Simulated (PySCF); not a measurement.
The vertical singlet excitations below were computed for one of the candidates. Method used: PySCF, TDDFT PBE0/def2-SVPD, vertical, gas phase, core orbitals frozen in the response. Geometries: PBE0-D3(BJ)/def2-SVP, one conformer each.

```json
{"state": "S1", "λ (nm)": "255.4", "f": "0.060"}
{"state": "S2", "λ (nm)": "218.2", "f": "0.044"}
{"state": "S3", "λ (nm)": "211.9", "f": "0.0002"}
{"state": "S4", "λ (nm)": "195.7", "f": "0.0086"}
{"state": "S5", "λ (nm)": "188.2", "f": "0.369"}
{"state": "S6", "λ (nm)": "185.5", "f": "0.0026"}
{"state": "S7", "λ (nm)": "184.4", "f": "0.401"}
{"state": "S8", "λ (nm)": "179.6", "f": "0.0008"}
{"state": "S9", "λ (nm)": "178.9", "f": "0.0000"}
{"state": "S10", "λ (nm)": "172.6", "f": "0.0018"}
```

Question: Which candidate is it?
A. `c1ccc2c(c1)CCO2`
B. `[SiH3]O[C@@H]1C[SiH2]CCO1`
C. `C#CC#C[C@H](C)C(C)=O`

Answer: A. Its S1 lies at 4.86 eV; the nearest of the others has S1 at 4.38 eV. S1 is HOMO→LUMO (87%), HOMO-1→LUMO+1 (12%). Löwdin shares by element: HOMO carbon 44% or more, oxygen 22% (atoms not listed hold the other 34%); LUMO carbon 68% or more (atoms not listed hold the other 32%). At the same level the other candidates give, for their lowest levels:
- `[SiH3]O[C@@H]1C[SiH2]CCO1`: 181 nm (f 0.002); 169 nm (f 0.001); 167 nm (f 0.004); 165 nm (f 0.006); 165 nm (f 0.002); T1 6.72 eV; HOMO -7.80, LUMO 0.16 eV
- `C#CC#C[C@H](C)C(C)=O`: 283 nm (f 0.005); 270 nm (f 0.000); 259 nm (f 0.000); 256 nm (f 0.003); 215 nm (f 0.003); T1 3.65 eV; HOMO -7.14, LUMO -1.06 eV
Triplets come from the Tamm–Dancoff approximation.

Time and hardware: 3 timed runs behind this (TDDFT PBE0/def2-SVPD; inputs of 17 to 20 atoms) took 3.4 to 16 min of wall time each, on one thread of Arm Neoverse N1 (where recorded). Some hosts were shared, so the times are rough.
